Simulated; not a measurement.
Reactions of C₅H₁₂ClGaO, SMILES `C[CH2][Ga]([Cl])[O]C(C)C`.

Program: an electronic-structure code. Geometries: PBE0-D4/def2-TZVP. ΔE: electronic, gas phase. CCSD(T)/CBS is the MP2 limit (def2-TZVPP, def2-QZVPP) plus CCSD(T) − MP2 in def2-TZVPP, frozen cores. This one scheme is used for every species, atoms too. Open shells (•) are unrestricted, without spin–orbit coupling. Spin–orbit coupling would lower the free atoms: a little for C, Cl, O; clearly for Ga. Elements past krypton have def2 core potentials. For Ga, Zr outer-core shells are correlated without core-valence functions, so the limit isn't a true one: a few kJ/mol of doubt a bond, and 10 to 20 or more in all where bonds break to atoms. Scalar relativity is left out up to krypton. Each species was taken in one conformer, which may not be the lowest.

| reaction | HF/CBS(def2) (kJ/mol) | CCSD(T)/CBS(def2) (kJ/mol) |
| --- | --- | --- |
| `C[CH2][Ga]([Cl])[O]C(C)C` → 5 C• + Cl• + Ga• + 12 H• + O• | 5723 | 7667 |
| `C[CH2][Ga]([Cl])[O]C(C)C` → `C[CH2][GaH][Cl]` + acetone | 93 | 142 |
| `C[CH2][Ga]([Cl])[O]C(C)C` + H₂ → `CC(C)[O][GaH][Cl]` + ethane | -63 | -24 |
| `C[CH2][Ga]([Cl])[O]C(C)C` → `C[CH2][Ga][Cl]`• + `CC(C)[O]`• | 264 | 424 |
| `C[CH2][Ga]([Cl])[O]C(C)C` + `S=CS` → `CCSC=S` + `CC(C)[O][GaH][Cl]` | 24 | 32 |
| `C[CH2][Ga]([Cl])[O]C(C)C` + `CC[O][Zr]([OH])([OH])[O]CC` → `CC[O][Zr]([OH])([O]CC)[O]CC` + `CC(C)[O][GaH][Cl]` | 45 | 67 |
| `C[CH2][Ga]([Cl])[O]C(C)C` → `CC(C)[O][GaH][Cl]` + ethylene | 100 | 141 |

Largest T1 diagnostic: 0.018, for `S=CS`.

Wall-clock times of runs on species here (2 to 27 atoms): PBE0-D4/def2-TZVPP single point (13 runs), 0.05 to 14 s each on 2 to 11 threads, plus one NVIDIA H100 GPU for 4 of the runs; PBE0-D4/def2-TZVP vibrational analysis (8 runs), 0.15 s to 2.8 min each on 2 to 4 threads. They ran on AMD EPYC 7R13 or Arm Neoverse V1 (where recorded). Some hosts and some GPUs were shared with other jobs. The program was a development build.
